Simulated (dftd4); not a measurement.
Al$_{2}$Br$_{2}$Cl$_{4}$, singlet, at a GFN2-xTB geometry (such geometries of metal compounds can be far from the true shape); D4 for pbe0 run with dftd4.

Input for dftd4:
```
$ dftd4 mol.xyz --func pbe0 --charge 0 --json dftd4.json --noedisp --grad

# file mol.xyz
8

Al     1.71715213     0.00333849    -0.11548338
Al    -1.68837501    -0.00361759     0.12500865
Br    -0.02291585     1.78139618    -0.45752693
Cl     2.08897660     0.00004350     1.87081272
Cl     2.81622403     0.01114722    -1.80459514
Br    -0.01360795    -1.78373263    -0.45021681
Cl    -1.77749826     0.00983099     2.14378603
Cl    -3.01360150    -0.01850979    -1.39326023
```

What does dftd4 print? Leave out banner, timings and long lists.


```
                    ____  _____ _____     ____  _  _
      -------------|  _ \|  ___|_   _|---|  _ \| || |------------
     |             | | | | |_    | | ___ | | | | || |_           |
     |             | |_| |  _|   | ||___|| |_| |__   _|          |
     |             |____/|_|     |_|     |____/   |_|            |
     |             ===================================           |
     |            E. Caldeweyher, S. Ehlert & S. Grimme          |
     |          Mulliken Center for Theoretical Chemistry        |
     |                    University of Bonn                     |
      -----------------------------------------------------------

Rational (Becke-Johnson) damping: pbe0-D4-ATM
---------------------
  s6         1.0000
  s8         1.2007
  s9         1.0000
  a1         0.4009
  a2         5.0293
 alp        16.0000
--------------------

Dispersion energy:      -1.8098868886722E-02 Eh

Gradient norm:           1.9368208430756E-03 Eh/a0
--------------------------------------------------
     #    Z           dE/dx      dE/dy      dE/dz
--------------------------------------------------
     1   13 Al    3.465E-04  4.301E-07 -6.543E-05
     2   13 Al   -3.522E-04 -6.730E-07 -1.612E-05
     3   35 Br   -1.371E-05  6.764E-04 -1.690E-04
     4   17 Cl    6.224E-04 -1.222E-06  5.854E-04
     5   17 Cl    5.687E-04  3.075E-06 -4.600E-04
     6   35 Br   -1.025E-05 -6.774E-04 -1.663E-04
     7   17 Cl   -5.339E-04  4.347E-06  6.670E-04
     8   17 Cl   -6.275E-04 -4.995E-06 -3.755E-04
--------------------------------------------------

Virial:
--------------------------------------------------
      component           x          y          z
--------------------------------------------------
          x       1.310E-02  1.706E-05 -3.880E-04
          y       1.706E-05  4.561E-03  7.177E-06
          z      -3.880E-04  7.177E-06  7.627E-03
--------------------------------------------------

[Info] Dispersion results written to 'dftd4.txt'
[Info] JSON dump of results written to 'dftd4.json'
```
